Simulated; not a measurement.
The numbers below are computed, except where a source is named.
Ionisation ladder of americium, from Am to Am21+. Each ion is in the ground configuration listed by NIST, and IE = E(next ion) - E(this ion). Level of theory: scalar-relativistic Kohn-Sham, BLYP, spin-polarised, spherical densities, finite nucleus; open shells are filled with parallel spins first (spin-orbit coupling, left out, can overturn this in heavy ions); Fermi nuclear charge, rms radius 5.9048 fm (a radial shooting solver on a logarithmic mesh with Libxc functionals).

| species | configuration | E (hartree) | IE, Delta-SCF (eV) | IE, NIST (eV) | kind | error (eV) |
|---|---|---|---|---|---|---|
| Am | [Rn] 5f7 7s2 | -30367.6140 | 5.933 | 5.974 | exp. | -0.040 |
| Am+ | [Rn] 5f7 7s1 | -30367.3959 | 12.212 | 11.7 | semi-emp. | +0.512 |
| Am2+ | [Rn] 5f7 | -30366.9472 | 23.755 | 21.7 | semi-emp. | +2.055 |
| Am3+ | [Rn] 5f6 | -30366.0742 | 38.085 | 36.8 | semi-emp. | +1.285 |
| Am4+ | [Rn] 5f5 | -30364.6746 | 53.752 | 50 | theory | +3.752 |
| Am5+ | [Rn] 5f4 | -30362.6992 | 70.548 | 68 | theory | +2.648 |
| Am6+ | [Rn] 5f3 | -30360.1066 | 97.135 | 95 | theory | +2.135 |
| Am7+ | [Hg] 5f3 6p5 | -30356.5370 | 110.93 | 110 | theory | +0.9 |
| Am8+ | [Hg] 5f3 6p4 | -30352.4605 | 125.01 | 125 | theory | 0.0 |
| Am9+ | [Hg] 5f3 6p3 | -30347.8665 | 144.06 | 141 | theory | +3.1 |
| Am10+ | [Hg] 5f3 6p2 | -30342.5722 | 155.42 | 163 | theory | -7.6 |
| Am11+ | [Hg] 5f2 6p2 | -30336.8605 | 176.44 | 184 | theory | -7.6 |
| Am12+ | [Hg] 5f1 6p2 | -30330.3766 | 198.14 | 206 | theory | -7.9 |
| Am13+ | [Hg] 6p2 | -30323.0951 | 213.36 | 225 | theory | -11.6 |
| Am14+ | [Hg] 6p1 | -30315.2545 | 229.56 | 242 | theory | -12.4 |
| Am15+ | [Hg] | -30306.8181 | 289.35 | 284 | theory | +5.4 |
| Am16+ | [Xe] 4f14 5d10 6s1 | -30296.1846 | 309.64 | 305 | theory | +4.6 |
| Am17+ | [Xe] 4f14 5d10 | -30284.8056 | 429.37 | 424 | theory | +5.4 |
| Am18+ | [Xe] 4f14 5d9 | -30269.0264 | 457.60 | 451 | theory | +6.6 |
| Am19+ | [Xe] 4f14 5d8 | -30252.2100 | 486.15 | 481 | theory | +5.1 |
| Am20+ | [Xe] 4f14 5d7 | -30234.3444 | 515.01 | 511 | theory | +4.0 |
| Am21+ | [Xe] 4f14 5d6 | -30215.4182 | 544.17 | 541 | theory | +3.2 |

Reference values: NIST Atomic Spectra Database (exp. = measured, semi-emp. = semi-empirical, theory = theoretical value adopted there). Errors are taken from the NIST values before rounding. The ionisation energy per charge of the ion left behind rises most, in proportion, at Am17+ ([Xe] 4f14 5d10), from 18.214 to 23.854 eV. Against the entries that are not theoretical the mean signed error is +4.2 % and the largest +9.5 %. Open shells are spherical and high-spin; term and fine-structure splittings are not resolved. Spin-orbit splitting is averaged out at the scalar-relativistic level.

Timing: 23 timed runs behind this took 0.36 to 0.48 s of wall time each (median 0.42 s), on one thread (processor not recorded).
